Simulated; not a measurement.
Consider the ligand exchange at the Si–S bond: `S[SiH2][GeH3]` + CH₃OH → `CO[SiH2][GeH3]` + H₂S.

Computed with an electronic-structure code on PBE0-D4/def2-TZVP structures; ΔE is electronic, products minus reactants. CCSD(T)/CBS adds triple-zeta CCSD(T) − MP2 to the extrapolated MP2 energy (def2 sets, frozen cores). This one scheme is used for every species. For Ge outer-core shells are correlated without core-valence functions, which leaves a few kJ/mol of doubt a bond. Scalar relativity is left out up to krypton. Each species was taken in one conformer, which may not be the lowest.

`S[SiH2][GeH3]`:

```xyz
9

S    -2.032   -1.285    0.446
Si   -0.949    0.379   -0.361
Ge    1.335    0.304    0.296
H    -1.212   -2.215   -0.071
H    -1.058    0.430   -1.844
H    -1.630    1.570    0.208
H     2.144    1.442   -0.350
H     1.947   -1.037   -0.148
H     1.455    0.411    1.824
```

CH₃OH:

```xyz
6

C    -0.132    0.239   -0.229
O     0.435   -0.982    0.187
H    -0.259    0.181   -1.310
H     0.515    1.097   -0.007
H    -1.117    0.417    0.220
H     0.558   -0.953    1.138
```

`CO[SiH2][GeH3]`:

```xyz
12

C     0.534   -0.944    1.679
O     0.573    0.421    1.333
Si    0.685    0.943   -0.224
Ge   -1.192    0.284   -1.545
H     0.511   -1.018    2.767
H    -0.360   -1.436    1.279
H     1.418   -1.478    1.312
H     0.774    2.421   -0.153
H     1.919    0.401   -0.867
H    -1.316   -1.248   -1.637
H    -1.036    0.824   -2.978
H    -2.510    0.829   -0.968
```

H₂S:

```xyz
3

S     0.054    0.387   -0.481
H     0.304    0.496    0.832
H    -0.358   -0.883   -0.352
```

```json
{"species": "`S[SiH2][GeH3]`", "MP2/def2-TZVPP energy (Eh)": "-2765.94306"}
{"species": "CH₃OH", "MP2/def2-TZVPP energy (Eh)": "-115.52185"}
{"species": "`CO[SiH2][GeH3]`", "MP2/def2-TZVPP energy (Eh)": "-2482.57645"}
{"species": "H₂S", "MP2/def2-TZVPP energy (Eh)": "-398.89878"}
```

(1) Work out ΔE.

Largest T1 diagnostic among the species: 0.012.

## Answers

(1) ΔE = (-2482.57645) + (-398.89878) − (-2765.94306) − (-115.52185) = -0.01032 Eh = -0.28 eV. CCSD(T)/CBS gives -0.27 eV.

Leaving LDA and LC-ωPBE aside and taking each functional with its dispersion term where it has one, the values, not all of them listed here, spread over 0.20 eV, from CAM-B3LYP-D4 to PBE-D4. LDA lies −0.07 eV from PBE without D4. In def2-TZVPP, CCSD(T) changes the Hartree–Fock value by +0.08 eV (the triples alone add +0.02 eV) and MP2 changes it by +0.10 eV. From BLYP to BHLYP (50 % exact exchange), in def2-TZVPP and without D4, ΔE moves by −0.05 eV.

Wall times of runs on species here (3 to 12 atoms): PBE-D4/def2-TZVPP single point (4 runs), 0.2 to 6 s each; PBE0-D4/def2-TZVPP single point (4 runs), 0.25 to 8.5 s each; B3LYP-D4/def2-TZVPP single point (4 runs), 0.25 to 12 s each; LC-wPBE/def2-TZVPP single point (2 runs), 3 to 6.5 s each; PBE0-D4/def2-TZVP vibrational analysis (4 runs), 2.9 s to 4.4 min each; CCSD(T)/def2-TZVPP single point (4 runs), 0.3 s to 3.8 min each. They ran on 2 to 4 threads of Arm Neoverse N1 or Arm Neoverse V1 (where recorded). Some hosts were shared with other jobs. The program was a development build.
